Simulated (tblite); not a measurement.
A geometry optimisation, step by step.

Species: C₂H₃AlF₂.
SMILES with atom numbers: `[CH2:1]=[CH:2][Al:3]([F:4])[F:5]` (hydrogens: H6, H7 on C1; H8 on C2)

Computed with GFN2-xTB (tblite), gas phase: L-BFGS steps from a force-field or distance-geometry start until the largest atomic force falls under 0.01 eV/Å. 14 of its 39 geometries are shown.

Step 0: E = -447.6620 eV, largest atomic force 2.346 eV/Å
```
atom  x, y, z in Å  |  force x, y, z in eV/Å
C1     -1.379    0.379    0.505   -0.579   0.268   0.031
C2     -0.453   -0.543    0.325    0.696  -0.129   0.004
Al3     1.468   -0.071    0.165    1.839   0.575  -0.218
F4      2.693   -1.351   -0.076   -1.501   1.657   0.316
F5      1.962    1.658    0.241   -0.595  -2.267  -0.096
H6     -2.434    0.090    0.595    0.399   0.338   0.003
H7     -1.130    1.439    0.551   -0.193  -0.322   0.000
H8     -0.719   -1.591    0.292   -0.066  -0.120  -0.040
```

Step 3: E = -448.0269 eV, largest atomic force 0.500 eV/Å
```
atom  x, y, z in Å  |  force x, y, z in eV/Å
C1     -1.379    0.376    0.502    0.345  -0.251  -0.070
C2     -0.426   -0.539    0.327    0.148   0.128   0.039
Al3     1.522   -0.053    0.158   -0.444  -0.063   0.020
F4      2.632   -1.278   -0.063   -0.207   0.429   0.064
F5      1.940    1.562    0.236    0.001  -0.499  -0.035
H6     -2.423    0.104    0.596    0.080   0.083   0.003
H7     -1.139    1.427    0.551   -0.065   0.013   0.005
H8     -0.718   -1.590    0.290    0.144   0.160  -0.026
```

Step 6: E = -448.0651 eV, largest atomic force 0.179 eV/Å
```
atom  x, y, z in Å  |  force x, y, z in eV/Å
C1     -1.363    0.370    0.498   -0.059   0.106   0.022
C2     -0.408   -0.537    0.329   -0.175  -0.033   0.018
Al3     1.484   -0.060    0.159   -0.098  -0.028   0.008
F4      2.615   -1.240   -0.057    0.058   0.062  -0.001
F5      1.942    1.521    0.234    0.078   0.001  -0.010
H6     -2.411    0.111    0.596    0.074  -0.031  -0.014
H7     -1.145    1.425    0.551    0.054   0.042  -0.005
H8     -0.705   -1.579    0.287    0.067  -0.119  -0.019
```

Step 9: E = -448.0697 eV, largest atomic force 0.096 eV/Å
```
atom  x, y, z in Å  |  force x, y, z in eV/Å
C1     -1.365    0.377    0.500   -0.005  -0.043  -0.001
C2     -0.421   -0.541    0.331    0.023  -0.019  -0.007
Al3     1.470   -0.063    0.160    0.020   0.015   0.002
F4      2.618   -1.226   -0.057    0.027   0.045   0.000
F5      1.950    1.513    0.232    0.036  -0.016  -0.007
H6     -2.407    0.110    0.595   -0.089   0.033   0.011
H7     -1.139    1.431    0.551    0.031  -0.004  -0.002
H8     -0.697   -1.590    0.285   -0.042  -0.012   0.004
```

Step 12: E = -448.0712 eV, largest atomic force 0.110 eV/Å
```
atom  x, y, z in Å  |  force x, y, z in eV/Å
C1     -1.368    0.375    0.501   -0.017  -0.004  -0.002
C2     -0.425   -0.546    0.331   -0.025  -0.004   0.003
Al3     1.468   -0.062    0.161   -0.037  -0.018   0.003
F4      2.625   -1.214   -0.056    0.043   0.005  -0.004
F5      1.960    1.508    0.230    0.026   0.033  -0.002
H6     -2.417    0.115    0.596    0.059   0.054  -0.002
H7     -1.132    1.430    0.550   -0.021  -0.108  -0.003
H8     -0.701   -1.597    0.285   -0.029   0.043   0.006
```

Step 15: E = -448.0722 eV, largest atomic force 0.024 eV/Å
```
atom  x, y, z in Å  |  force x, y, z in eV/Å
C1     -1.372    0.371    0.501    0.011   0.007  -0.003
C2     -0.430   -0.550    0.331   -0.003  -0.009   0.002
Al3     1.464   -0.062    0.161    0.003  -0.004  -0.002
F4      2.634   -1.203   -0.056    0.011   0.007   0.000
F5      1.970    1.506    0.228   -0.012  -0.002   0.000
H6     -2.421    0.124    0.597    0.021  -0.002  -0.002
H7     -1.128    1.422    0.550   -0.007   0.010   0.004
H8     -0.708   -1.599    0.286   -0.023  -0.007   0.001
```

Step 18: E = -448.0724 eV, largest atomic force 0.033 eV/Å
```
atom  x, y, z in Å  |  force x, y, z in eV/Å
C1     -1.370    0.372    0.500    0.011  -0.006   0.002
C2     -0.430   -0.551    0.332    0.018  -0.002  -0.004
Al3     1.464   -0.063    0.161    0.003  -0.006   0.000
F4      2.636   -1.201   -0.056    0.009   0.007   0.000
F5      1.968    1.506    0.228   -0.016  -0.006   0.000
H6     -2.417    0.124    0.596   -0.031  -0.010   0.001
H7     -1.129    1.422    0.550    0.020   0.025   0.000
H8     -0.713   -1.599    0.286   -0.013  -0.001   0.001
```

Step 20: E = -448.0725 eV, largest atomic force 0.024 eV/Å
```
atom  x, y, z in Å  |  force x, y, z in eV/Å
C1     -1.368    0.372    0.500   -0.005   0.001   0.007
C2     -0.430   -0.554    0.332   -0.001   0.008  -0.003
Al3     1.464   -0.064    0.161   -0.002  -0.009   0.001
F4      2.641   -1.198   -0.056    0.009   0.002  -0.001
F5      1.967    1.505    0.228   -0.019  -0.004   0.000
H6     -2.417    0.125    0.596   -0.009  -0.003  -0.001
H7     -1.128    1.423    0.551    0.023  -0.006  -0.004
H8     -0.718   -1.601    0.286    0.005   0.011   0.000
```

Step 23: E = -448.0727 eV, largest atomic force 0.034 eV/Å
```
atom  x, y, z in Å  |  force x, y, z in eV/Å
C1     -1.367    0.372    0.501   -0.008   0.009  -0.003
C2     -0.431   -0.555    0.331   -0.019   0.001   0.004
Al3     1.463   -0.067    0.161   -0.002  -0.003   0.000
F4      2.647   -1.193   -0.056    0.003  -0.004   0.000
F5      1.961    1.503    0.228   -0.017   0.003   0.001
H6     -2.417    0.126    0.596    0.028   0.019   0.000
H7     -1.123    1.423    0.550    0.000  -0.024   0.000
H8     -0.724   -1.600    0.287    0.015  -0.001  -0.003
```

Step 26: E = -448.0728 eV, largest atomic force 0.026 eV/Å
```
atom  x, y, z in Å  |  force x, y, z in eV/Å
C1     -1.366    0.373    0.501    0.011  -0.008  -0.007
C2     -0.432   -0.555    0.331    0.012  -0.014   0.000
Al3     1.463   -0.071    0.161    0.000   0.003   0.000
F4      2.652   -1.191   -0.056   -0.006  -0.001   0.001
F5      1.952    1.502    0.228   -0.010   0.006   0.001
H6     -2.415    0.128    0.596   -0.016   0.020   0.006
H7     -1.118    1.423    0.550    0.002   0.013   0.002
H8     -0.727   -1.600    0.287    0.006  -0.020  -0.004
```

Step 29: E = -448.0731 eV, largest atomic force 0.027 eV/Å
```
atom  x, y, z in Å  |  force x, y, z in eV/Å
C1     -1.362    0.374    0.499    0.015  -0.013   0.010
C2     -0.434   -0.561    0.331    0.019  -0.010  -0.010
Al3     1.462   -0.076    0.161   -0.003   0.010   0.001
F4      2.662   -1.186   -0.056   -0.018   0.004   0.003
F5      1.933    1.502    0.229    0.001   0.008   0.000
H6     -2.413    0.139    0.597   -0.024  -0.005  -0.002
H7     -1.108    1.422    0.551    0.022   0.015  -0.005
H8     -0.731   -1.605    0.286   -0.011  -0.008   0.002
```

Step 32: E = -448.0732 eV, largest atomic force 0.032 eV/Å
```
atom  x, y, z in Å  |  force x, y, z in eV/Å
C1     -1.360    0.373    0.500   -0.003   0.007   0.003
C2     -0.434   -0.565    0.331   -0.016   0.000   0.000
Al3     1.460   -0.077    0.161   -0.007   0.009   0.001
F4      2.664   -1.183   -0.055   -0.012  -0.001   0.002
F5      1.927    1.503    0.229    0.000   0.009   0.001
H6     -2.413    0.144    0.597    0.032  -0.004  -0.004
H7     -1.101    1.421    0.550    0.010  -0.023  -0.003
H8     -0.734   -1.608    0.285   -0.005   0.004   0.001
```

Step 35: E = -448.0734 eV, largest atomic force 0.023 eV/Å
```
atom  x, y, z in Å  |  force x, y, z in eV/Å
C1     -1.354    0.372    0.501   -0.007   0.006  -0.021
C2     -0.435   -0.572    0.329   -0.008   0.002   0.012
Al3     1.457   -0.077    0.161   -0.001   0.002  -0.002
F4      2.664   -1.178   -0.054   -0.001  -0.001   0.001
F5      1.912    1.507    0.230   -0.001   0.000   0.001
H6     -2.409    0.151    0.596    0.014  -0.002   0.007
H7     -1.086    1.418    0.548    0.003  -0.011   0.005
H8     -0.741   -1.613    0.285    0.001   0.003  -0.003
```

Step 38: E = -448.0735 eV, largest atomic force 0.008 eV/Å
```
atom  x, y, z in Å  |  force x, y, z in eV/Å
C1     -1.353    0.373    0.500    0.001  -0.002  -0.003
C2     -0.435   -0.573    0.330    0.005  -0.001   0.000
Al3     1.456   -0.077    0.161    0.000   0.000   0.000
F4      2.665   -1.177   -0.053   -0.001   0.001   0.000
F5      1.909    1.507    0.230    0.001   0.001   0.000
H6     -2.407    0.152    0.597   -0.007  -0.003   0.002
H7     -1.083    1.417    0.549    0.003   0.004   0.000
H8     -0.742   -1.614    0.285   -0.002   0.000   0.000
```

Problem. Summarise the path.

Solution. The energy falls by 0.4115 eV from step 0 to step 38; nine tenths of that is first reached at step 4. It falls at every step. The largest force goes from 2.346 to 0.008 eV/Å. Among the bonds Al3–F5 changes most, from 1.800 to 1.649 Å; the atoms move by 0.092 Å rms after alignment.

Problem. Follow the three bonds and two angles with the largest change from start to end.

Solution. 
```json
{"step": "0", "E above end (eV)": "0.4115", "largest force (eV/Å)": "2.346", "Al3–F5 (Å)": "1.800", "Al3–F4 (Å)": "1.788", "C2–Al3 (Å)": "1.985", "F4–Al3–F5 (°)": "120.3", "C2–Al3–F4 (°)": "120.3"}
{"step": "2", "E above end (eV)": "0.1256", "largest force (eV/Å)": "2.283", "Al3–F5 (Å)": "1.609", "Al3–F4 (Å)": "1.615", "C2–Al3 (Å)": "2.053", "F4–Al3–F5 (°)": "125.8", "C2–Al3–F4 (°)": "117.5"}
{"step": "3", "E above end (eV)": "0.0466", "largest force (eV/Å)": "0.500", "Al3–F5 (Å)": "1.670", "Al3–F4 (Å)": "1.668", "C2–Al3 (Å)": "2.014", "F4–Al3–F5 (°)": "123.3", "C2–Al3–F4 (°)": "118.5"}
{"step": "5", "E above end (eV)": "0.0110", "largest force (eV/Å)": "0.264", "Al3–F5 (Å)": "1.645", "Al3–F4 (Å)": "1.647", "C2–Al3 (Å)": "1.965", "F4–Al3–F5 (°)": "120.8", "C2–Al3–F4 (°)": "119.7"}
{"step": "7", "E above end (eV)": "0.0057", "largest force (eV/Å)": "0.115", "Al3–F5 (Å)": "1.651", "Al3–F4 (Å)": "1.651", "C2–Al3 (Å)": "1.955", "F4–Al3–F5 (°)": "119.3", "C2–Al3–F4 (°)": "120.5"}
{"step": "8", "E above end (eV)": "0.0047", "largest force (eV/Å)": "0.097", "Al3–F5 (Å)": "1.651", "Al3–F4 (Å)": "1.650", "C2–Al3 (Å)": "1.956", "F4–Al3–F5 (°)": "118.9", "C2–Al3–F4 (°)": "120.6"}
{"step": "10", "E above end (eV)": "0.0034", "largest force (eV/Å)": "0.071", "Al3–F5 (Å)": "1.648", "Al3–F4 (Å)": "1.648", "C2–Al3 (Å)": "1.959", "F4–Al3–F5 (°)": "118.3", "C2–Al3–F4 (°)": "120.9"}
{"step": "12", "E above end (eV)": "0.0023", "largest force (eV/Å)": "0.110", "Al3–F5 (Å)": "1.647", "Al3–F4 (Å)": "1.647", "C2–Al3 (Å)": "1.961", "F4–Al3–F5 (°)": "117.5", "C2–Al3–F4 (°)": "121.1"}
{"step": "13", "E above end (eV)": "0.0017", "largest force (eV/Å)": "0.091", "Al3–F5 (Å)": "1.648", "Al3–F4 (Å)": "1.648", "C2–Al3 (Å)": "1.962", "F4–Al3–F5 (°)": "116.9", "C2–Al3–F4 (°)": "121.4"}
{"step": "15", "E above end (eV)": "0.0013", "largest force (eV/Å)": "0.024", "Al3–F5 (Å)": "1.649", "Al3–F4 (Å)": "1.648", "C2–Al3 (Å)": "1.963", "F4–Al3–F5 (°)": "116.5", "C2–Al3–F4 (°)": "121.6"}
{"step": "17", "E above end (eV)": "0.0012", "largest force (eV/Å)": "0.029", "Al3–F5 (Å)": "1.649", "Al3–F4 (Å)": "1.649", "C2–Al3 (Å)": "1.963", "F4–Al3–F5 (°)": "116.5", "C2–Al3–F4 (°)": "121.7"}
{"step": "18", "E above end (eV)": "0.0011", "largest force (eV/Å)": "0.033", "Al3–F5 (Å)": "1.649", "Al3–F4 (Å)": "1.649", "C2–Al3 (Å)": "1.963", "F4–Al3–F5 (°)": "116.4", "C2–Al3–F4 (°)": "121.7"}
{"step": "20", "E above end (eV)": "0.0010", "largest force (eV/Å)": "0.024", "Al3–F5 (Å)": "1.649", "Al3–F4 (Å)": "1.648", "C2–Al3 (Å)": "1.964", "F4–Al3–F5 (°)": "116.2", "C2–Al3–F4 (°)": "121.9"}
{"step": "21", "E above end (eV)": "0.0009", "largest force (eV/Å)": "0.025", "Al3–F5 (Å)": "1.649", "Al3–F4 (Å)": "1.648", "C2–Al3 (Å)": "1.964", "F4–Al3–F5 (°)": "116.2", "C2–Al3–F4 (°)": "122.0"}
{"step": "23", "E above end (eV)": "0.0008", "largest force (eV/Å)": "0.034", "Al3–F5 (Å)": "1.649", "Al3–F4 (Å)": "1.648", "C2–Al3 (Å)": "1.963", "F4–Al3–F5 (°)": "116.0", "C2–Al3–F4 (°)": "122.3"}
{"step": "25", "E above end (eV)": "0.0007", "largest force (eV/Å)": "0.025", "Al3–F5 (Å)": "1.649", "Al3–F4 (Å)": "1.648", "C2–Al3 (Å)": "1.963", "F4–Al3–F5 (°)": "116.0", "C2–Al3–F4 (°)": "122.6"}
{"step": "26", "E above end (eV)": "0.0007", "largest force (eV/Å)": "0.026", "Al3–F5 (Å)": "1.649", "Al3–F4 (Å)": "1.649", "C2–Al3 (Å)": "1.963", "F4–Al3–F5 (°)": "116.1", "C2–Al3–F4 (°)": "122.7"}
{"step": "28", "E above end (eV)": "0.0005", "largest force (eV/Å)": "0.039", "Al3–F5 (Å)": "1.649", "Al3–F4 (Å)": "1.649", "C2–Al3 (Å)": "1.964", "F4–Al3–F5 (°)": "116.2", "C2–Al3–F4 (°)": "123.0"}
{"step": "30", "E above end (eV)": "0.0003", "largest force (eV/Å)": "0.020", "Al3–F5 (Å)": "1.649", "Al3–F4 (Å)": "1.649", "C2–Al3 (Å)": "1.964", "F4–Al3–F5 (°)": "116.2", "C2–Al3–F4 (°)": "123.3"}
{"step": "31", "E above end (eV)": "0.0003", "largest force (eV/Å)": "0.020", "Al3–F5 (Å)": "1.649", "Al3–F4 (Å)": "1.649", "C2–Al3 (Å)": "1.964", "F4–Al3–F5 (°)": "116.2", "C2–Al3–F4 (°)": "123.3"}
{"step": "33", "E above end (eV)": "0.0002", "largest force (eV/Å)": "0.042", "Al3–F5 (Å)": "1.649", "Al3–F4 (Å)": "1.648", "C2–Al3 (Å)": "1.963", "F4–Al3–F5 (°)": "116.2", "C2–Al3–F4 (°)": "123.3"}
{"step": "35", "E above end (eV)": "0.0000", "largest force (eV/Å)": "0.023", "Al3–F5 (Å)": "1.649", "Al3–F4 (Å)": "1.648", "C2–Al3 (Å)": "1.963", "F4–Al3–F5 (°)": "116.4", "C2–Al3–F4 (°)": "123.3"}
{"step": "36", "E above end (eV)": "0.0000", "largest force (eV/Å)": "0.016", "Al3–F5 (Å)": "1.649", "Al3–F4 (Å)": "1.648", "C2–Al3 (Å)": "1.963", "F4–Al3–F5 (°)": "116.5", "C2–Al3–F4 (°)": "123.3"}
{"step": "38", "E above end (eV)": "0.0000", "largest force (eV/Å)": "0.008", "Al3–F5 (Å)": "1.649", "Al3–F4 (Å)": "1.648", "C2–Al3 (Å)": "1.963", "F4–Al3–F5 (°)": "116.5", "C2–Al3–F4 (°)": "123.3"}
```

What follows is the cost of the whole relaxation. Time: 0.22 s of wall time. Hardware: one thread of an Arm Neoverse N1, no GPU, shared host with 64 logical CPUs at a one-minute load of 58.
